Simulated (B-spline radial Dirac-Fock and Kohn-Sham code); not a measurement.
## Diagram lines of Th⁶⁶⁺

System: thorium as Th⁶⁶⁺, [Ar] 3d6.

Method: relaxed Dirac-Fock hole states (ΔSCF) with Breit and QED corrections and a finite nucleus. Computed with a radial atomic solver. A line energy is the difference of two single-hole energies; the list is a selection of electric-dipole transitions between resolved j subshells. Electron correlation is not included.

```
line  energy (keV)  wavelength (Å)
 Kβ1       106.223         0.11672
 Kβ3       105.361         0.11768
 Kα1        93.487         0.13262
 Kα2        90.058         0.13767
 Lβ3        16.913         0.73305
 Lβ4        16.051         0.77244
  Lη        14.984         0.82746
  Lℓ        11.555          1.0730
```
